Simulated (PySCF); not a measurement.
This PySCF input asks for the NMR shieldings of SMILES C=C1C=[C]([GeH]([Cl])[Cl])C1=C, C6H6Cl2Ge; the geometry comes from GFN2-xTB.

```python
import basis_set_exchange as bse
import numpy as np
from pyscf import gto, dft
from pyscf.prop import nmr

atoms = """
C    -2.431119   -1.226679   -0.610300
C    -1.211158   -0.788042   -0.348984
C     0.146442   -1.347981   -0.352890
C     0.706040   -0.184440    0.071818
Ge    2.531758    0.382655    0.478429
Cl    3.084803    1.992493   -0.777946
Cl    3.870045   -1.209483    0.110850
C    -0.608083    0.501270    0.103764
C    -1.031827    1.717150    0.392332
H    -2.608458   -2.240797   -0.926580
H    -3.290408   -0.585445   -0.514809
H     0.541138   -2.317071   -0.597061
H     2.714679    0.843208    1.922845
H    -2.073776    1.981397    0.330071
H    -0.344491    2.489755    0.696551
"""
names = dict.fromkeys(["C", "Ge", "Cl", "H"], "pcSseg-1")
basis = {el: gto.basis.parse(bse.get_basis(n, elements=[el], fmt="nwchem")) for el, n in names.items()}
mol = gto.M(atom=atoms, basis=basis, charge=0, verbose=0)
mf = dft.RKS(mol, xc="PBE0")
mf.grids.level = 2
mf.grids.alignment = dft.numint.BLKSIZE   # the property module wants whole blocks of grid points
mf.conv_tol = 1e-9
mf.kernel()

calc = nmr.RKS(mf)   # GIAO
C = mf.mo_coeff
Co = C[:, mf.mo_occ > 0]
resp = mf.gen_response(singlet=True, hermi=2)
def vind(x):   # induced exchange potential for any number of trial vectors
    d = np.einsum("pi,xij,qj->xpq", C, 2 * x.reshape(-1, C.shape[1], Co.shape[1]), Co, optimize=True)
    return np.einsum("xpq,pi,qj->xij", resp(d - d.transpose(0, 2, 1)), C, Co, optimize=True).ravel()
mo1, _ = nmr.rhf.solve_mo1(calc, with_cphf=vind)
sigma = calc.kernel(mo1)
for i, s in enumerate(sigma):   # ppm
    print("%2d %-2s %9.2f" % (i, mol.atom_pure_symbol(i), np.trace(s) / 3))
```

Question: What are the results?

Answer: 
```
 0 C      81.65
 1 C      33.02
 2 C      20.28
 3 C      22.03
 4 Ge   1289.13
 5 Cl    893.75
 6 Cl    929.26
 7 C      31.14
 8 C      83.60
 9 H      26.52
10 H      26.48
11 H      23.92
12 H      24.96
13 H      26.47
14 H      26.56
```

These numbers come from an equivalent density-fitted implementation of the same equations, which agrees with the script to about 0.01 ppm for H and up to a few tenths of a ppm for heavy atoms, so last digits may differ.

Relativistic effects, spin–orbit coupling among them, are left out; they matter for Ge and for the light atoms bonded to it.

Size and cost of the density-fitted run: 221 basis functions, 87 s wall time on 1 thread of an Arm Neoverse N1, shared host; peak memory 0.93 GiB.
